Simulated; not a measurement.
C6H8AsCu⁺, that is Cu(AsH3)Ph with one electron fewer. The state is a doublet with charge 1. Geometry r2SCAN-D4/def2-SVP, that of the neutral singlet; atoms count from 1.

```xyz
16

Cu   -1.123    1.282    0.328
As   -2.576    3.015    0.690
H    -3.991    2.771    1.168
H    -2.940    3.941   -0.451
H    -2.243    4.102    1.689
C     0.093   -0.129   -0.006
C    -0.333   -1.376   -0.514
C     0.563   -2.421   -0.772
C     1.929   -2.250   -0.527
C     2.385   -1.028   -0.022
C     1.479    0.009    0.232
H    -1.397   -1.549   -0.721
H     0.193   -3.373   -1.168
H     2.633   -3.064   -0.728
H     3.453   -0.882    0.174
H     1.876    0.952    0.626
```

**Question.** Estimate the Mulliken populations from the PBE0/def2-TZVP orbitals of the program.

**Answer.** 
```
atom  charge (e)  spin (α − β)  d electrons
 Cu1       -0.04          0.43         9.72
 As2        0.14         -0.02            –
  H3        0.16          0.00            –
  H4        0.16          0.00            –
  H5        0.16          0.00            –
  C6        0.34          0.37            –
  C7       -0.22          0.02            –
  C8       -0.11          0.03            –
  C9       -0.07          0.09            –
 C10       -0.11          0.03            –
 C11       -0.22          0.02            –
 H12        0.16          0.01            –
 H13        0.17          0.01            –
 H14        0.17          0.00            –
 H15        0.17          0.01            –
 H16        0.16          0.01            –
```
Mulliken values depend strongly on the basis.

**Question.** Where does the spin sit?

**Answer.** Summed by element: Cu 0.43, As -0.02, H 0.03, C 0.56, of 1 unpaired in all. Largest on single atoms: Cu1 0.43, C6 0.37, C9 0.09.

**Question.** And the Mayer bond orders between heavy atoms (over 0.3)?

**Answer.** Cu1–As2 0.81 (2.29 Å); Cu1–C6 0.71 (1.89 Å); C6–C7 1.30 (1.41 Å); C6–C11 1.30 (1.41 Å); C7–C8 1.45 (1.40 Å); C8–C9 1.40 (1.40 Å); C9–C10 1.40 (1.40 Å); C10–C11 1.45 (1.40 Å).
